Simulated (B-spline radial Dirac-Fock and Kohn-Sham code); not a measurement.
## Pa²⁺: non-radiative channels of the K vacancy

System: Pa²⁺ in the configuration [Rn] 5f2 6d1.

Calculated with a radial B-spline solver, using independent-particle radiative and Coulomb Auger rates from relativistic LDA hole-state orbitals, with Dirac-Fock energies. Kinetic energies are configuration averages from the vacuum level; the two-hole energies are estimated from single-hole states. The rates lack the Breit term, which in heavy atoms raises K-L1L1 and K-L1L2.

```
transition  kinetic energy (eV)  width (meV)  share (%)
    K-L1L1              70039.5          197        9.8
    K-L1L2              70845.2          311       15.4
    K-L1L3              74464.0          176        8.7
    K-L2L3              75201.7          388       19.2
    K-L3L3              78813.9          126        6.3
    K-L1M1              85971.9         80.7        4.0
    K-L1M2              86315.1         72.5        3.6
    K-L2M3              87956.4         80.3        4.0
    K-L3M2              90697.2         69.4        3.4
    K-L3M3              91548.6         52.7        2.6
```

The listed channels hold 77 % of the non-radiative rate. Summed by principal shells, of 2.02 eV in all: KLL 60.4 %, KLM 26.2 %, KLN 6.8 %, KMM 2.7 %, KLO 1.6 %, KMN 1.4 %.
